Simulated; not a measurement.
Task: Lv I, 116 electrons, occupied as [Rn] 5f14 6d10 7s2 7p4 (a chosen configuration; the ground configuration is not known). Calculated with a radial shooting solver on a logarithmic mesh with Libxc functionals: scalar-relativistic Kohn-Sham, r2SCAN, spin-polarised, spherical densities, finite nucleus; open shells are filled with parallel spins first (spin-orbit coupling, left out, can overturn this in heavy ions); meta-GGA in the generalised Kohn-Sham scheme; Fermi nuclear charge, rms radius 6.12 fm (estimated from 0.836 A^(1/3) + 0.57 fm). Some entries of the table are withheld. Estimate them.

| orbital | occ. | eigenvalue (eV) | r(max) (bohr) | <1/r> (bohr^-1) |
|---|---|---|---|---|
| 1s up | 1 | -212204.4 | 0.004745 | 206.4 |
| 1s down | 1 | -212204.3 | 0.004745 | 206.4 |
| 2s up | 1 | -44056.07 | 0.03185 | 48.70 |
| 2s down | 1 | -44056.07 | 0.03185 | 48.70 |
| 2p up | 3 | -32177.41 | 0.03032 | 32.97 |
| 2p down | 3 | -32177.40 | 0.03032 | 32.97 |
| 3s up | 1 | -11942.05 | 0.09299 | 17.14 |
| 3s down | 1 | -11942.04 | 0.09299 | 17.14 |
| 3p up | 3 | -8784.122 | 0.1029 | 12.94 |
| 3p down | 3 | -8784.112 | 0.1029 | 12.94 |
| 3d up | 5 | -7007.530 | 0.08575 | 11.53 |
| 3d down | 5 | -7007.521 | 0.08575 | 11.53 |
| 4s up | 1 | -3492.339 | 0.2066 | 7.450 |
| 4s down | 1 | -3492.321 | 0.2066 | 7.450 |
| 4p up | 3 | -2471.064 | 0.2345 | 5.914 |
| 4p down | 3 | -2471.048 | 0.2345 | 5.914 |
| 4d up | 5 | -1793.692 | 0.2377 | 5.261 |
| 4d down | 5 | -1793.674 | 0.2377 | 5.261 |
| 4f up | 7 | -1185.043 | 0.2000 | 4.880 |
| 4f down | 7 | -1185.025 | 0.2000 | 4.880 |
| 5s up | 1 | -946.9731 | 0.4110 | 3.524 |
| 5s down | 1 | -946.9220 | 0.4110 | 3.524 |
| 5p up | 3 | -606.4059 | 0.4752 | 2.836 |
| 5p down | 3 | -606.3683 | 0.4753 | 2.836 |
| 5d up | 5 | -355.5225 | 0.5210 | 2.434 |
| 5d down | 5 | -355.4799 | 0.5210 | 2.434 |
| 6s up | 1 | -193.4145 | 0.8019 | 1.646 |
| 6s down | 1 | -193.2960 | 0.8019 | 1.646 |
| 5f up | 7 | -127.6730 | 0.5653 | 2.020 |
| 5f down | 7 | -127.6129 | 0.5652 | 2.020 |
| 6p up | 3 | -96.3949 | 0.9745 | 1.259 |
| 6p down | 3 | -96.3553 | 0.9749 | 1.259 |
| 6d up | 5 | -27.1958 | 1.214 | 0.9198 |
| 6d down | 5 | -27.0076 | 1.213 | 0.9262 |
| 7s up | 1 | -22.5687 | (1) | 0.6538 |
| 7s down | 1 | -21.5159 | (2) | 0.6701 |
| 7p up | 3 | -6.0245 | 2.498 | 0.4199 |
| 7p down | 1 | -4.3445 | 2.497 | 0.4106 |

Result: 
(1) 7s up r(max) (bohr): 1.751
(2) 7s down r(max) (bohr): 1.731

Timing: the run behind this took 0.32 s of wall time on one thread (processor not recorded).
